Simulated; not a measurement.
Trial structure: Cl3Cu3, start arrangement: chair, atoms in the order Cu-Cl-Cu-Cl-Cu-Cl.

```xyz
6

Cu     2.2376     0.0000     0.4047
Cl     1.1188     1.9378    -0.4047
Cu    -1.1188     1.9378     0.4047
Cl    -2.2376     0.0000    -0.4047
Cu    -1.1188    -1.9378     0.4047
Cl     1.1188    -1.9378    -0.4047
```
Charge 0, spin multiplicity 1.

Level of theory: PBE0-D3(BJ)/def2-TZVP, restricted.

After 9 energy evaluations the energy has fallen by 59.0 kcal/mol and the atoms rearrange to a network that is planar, 9 bonds (3 Cl with 2 neighbours, 3 Cu with 4 neighbours). Against the start: Newly counted as bonds: Cu1–Cu3 (3.88 → 2.62 Å), Cu1–Cu5 (3.88 → 2.62 Å), Cu3–Cu5 (3.88 → 2.62 Å). The end point (D3h): minimum.

Final geometry:
```xyz
6

Cu     1.5133     0.0000     0.0000
Cl     1.2479     2.1614     0.0000
Cu    -0.7566     1.3106     0.0000
Cl    -2.4958     0.0000     0.0000
Cu    -0.7566    -1.3106     0.0000
Cl     1.2479    -2.1614     0.0000
```

Bonds are judged by distance (1.2 times the sum of covalent radii, 1.32 for bridging hydrogen, 1.5 where pieces are held stiffly; atoms across a flat four-ring of two O, N, S or halogen bridges, and doubly bridged s-block atoms, are not joined).

The first relaxation and Hessian took around 22 core-minutes (rough).
